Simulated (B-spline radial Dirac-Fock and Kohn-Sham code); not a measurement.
**Fr⁺: non-radiative channels of the L2 vacancy**

System: francium as Fr⁺, configuration [Xe] 4f14 5d10 6s2 6p6, inside a Watson sphere of charge -1 and radius 1.6 Å (a model of the Madelung potential; inside it an electron's potential energy is raised by 9.0 eV).

The run's input, task.json:

```json
{"items": [{
  "Z": 87,
  "q": 1,
  "cfg": [[1, 0, 2], [2, 0, 2], [2, 1, 6], [3, 0, 2], [3, 1, 6], [3, 2, 10], [4, 0, 2], [4, 1, 6], [4, 2, 10], [4, 3, 14], [5, 0, 2], [5, 1, 6], [5, 2, 10], [6, 0, 2], [6, 1, 6]],
  "A": 223,
  "rrms": 5.6951,
  "watson": [-1, 1.6],
  "do": ["binding", "quiet", "decay"],
  "holes": ["K", "L1", "L2", "L3", "M1", "M2", "M3", "M4", "M5", "N1", "N2", "N3", "N4", "N5", "N6", "N7"]
}]}
```

Run with: `python xray_run.py task.json out`

The computed values come from an atomic code on a B-spline grid: independent-particle radiative and Coulomb Auger rates from relativistic LDA hole-state orbitals, with Dirac-Fock energies. Kinetic energies are configuration averages from the vacuum level; the two-hole energies are estimated from single-hole states.

```csv
transition,kinetic energy (eV),width (meV),share (%)
L2-L3N2,1811.1,232,6.0
L2-L3N3,1984.8,55.8,1.4
L2-L3N4,2221.6,274,7.1
L2-L3N5,2255.3,70.4,1.8
L2-L3O2,2666.6,47.1,1.2
L2-L3O4,2790.8,44.7,1.2
L2-M1M2,8847.0,127,3.3
L2-M2M2,9159.3,124,3.2
L2-M2M3,9831.5,326,8.4
L2-M2M4,10363.7,154,4.0
L2-M2M5,10489.6,234,6.1
L2-M3M4,11018.6,189,4.9
L2-M4M4,11540.5,142,3.7
L2-M4M5,11675.4,582,15.0
L2-M2N2,12522.5,51.9,1.3
L2-M2N3,12691.4,79.6,2.1
L2-M2N4,12929.3,35.7,0.9
L2-M2N5,12961.1,54.3,1.4
L2-M3N2,13178.9,54.2,1.4
L2-M3N4,13588.0,36.6,0.9
L2-M4N3,13881.5,43.1,1.1
L2-M4N4,14120.4,54.7,1.4
L2-M4N5,14150.9,123,3.2
L2-M5N4,14254.0,90.9,2.3
```

The listed channels hold 83 % of the non-radiative rate. Summed by principal shells, of 3.87 eV in all: LMM 50.7 %, LMN 21.2 %, LLN 17.7 %, LMO 3.7 %, LLO 3.1 %, LNN 2.1 %.
